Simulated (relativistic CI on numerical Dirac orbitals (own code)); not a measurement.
# Lr⁷²⁺: q coefficients and field-shift factors

These numbers are calculated, not measured: Dirac-Coulomb-Breit CI, KLI orbitals optimised for each configuration, derivatives by finite differences, unscaled Slater integrals, QED left out (own radial code, finite nucleus).

Configurations in the expansion (outside the closed core [Ar] 3d10): 4s2 4p, 4s2 4d, 4s 4p2, 4p3, 4s2 4f, 4s 4p 4d, 4s 4p 4f, 4p 4d2. Levels of other configurations are missing.

With x = (α/α₀)² − 1 an excitation energy changes as ω = ω₀ + qx; K = 2q/ω₀ is the relative enhancement. Terms are leading LS components, so labels can repeat. The field-shift factor is F = δν/δ⟨r²⟩ for the transition from the lowest level.

Lowest level 4s2 4p 2P°_1/2.

```tsv
Level	ω₀ (cm⁻¹)	q (cm⁻¹)	K	F (GHz/fm²)
4s 4p2 4P_1/2	1523507	470700	0.618	-38000
4s2 4p 2P°_3/2	4772592	7.412e+06	3.11	-7880
4s 4p2 4P_3/2	6095816	7.852e+06	2.58	-45400
4s 4p2 2D_5/2	6218711	7.863e+06	2.53	-45400
4s 4p2 2D_3/2	6377468	7.831e+06	2.46	-43500
4s 4p2 2P_1/2	6404414	7.841e+06	2.45	-45500
4s2 4d 2D_3/2	6998377	7.607e+06	2.17	-9590
4p3 2P°_3/2	7866708	8.326e+06	2.12	-80800
4s2 4d 2D_5/2	7889422	8.576e+06	2.17	-7650
4s 4p 4d 4F°_3/2	8182376	8.032e+06	1.96	-46100
4s 4p 4d 4F°_5/2	8299630	8.053e+06	1.94	-45500
4s 4p 4d 4D°_1/2	8478948	8.063e+06	1.9	-45500
4s 4p 4d 2P°_3/2	8515917	8.081e+06	1.9	-46700
4s 4p 4d 4P°_5/2	9207964	9.008e+06	1.96	-45200
4s 4p 4d 2F°_7/2	9302838	9.033e+06	1.94	-44900
4s 4p 4d 2F°_5/2	9383481	9.034e+06	1.93	-45300
4s 4p 4d 2P°_3/2	9404975	9.038e+06	1.92	-46100
4s2 4f 2F°_5/2	10101944	8.583e+06	1.7	-7330
4s2 4f 2F°_7/2	10398047	8.852e+06	1.7	-7520
4s 4p2 4P_5/2	10935182	1.523e+07	2.79	-53100
4s 4p2 2S_1/2	11172870	1.526e+07	2.73	-53100
4s 4p2 2P_3/2	11212599	1.516e+07	2.7	-52900
4s 4p 4f 4G_5/2	11405922	8.984e+06	1.58	-44900
```

At this charge energies of transitions that change n are usually good to better than 1 %, and those within a shell (Δn = 0) to a few per cent.
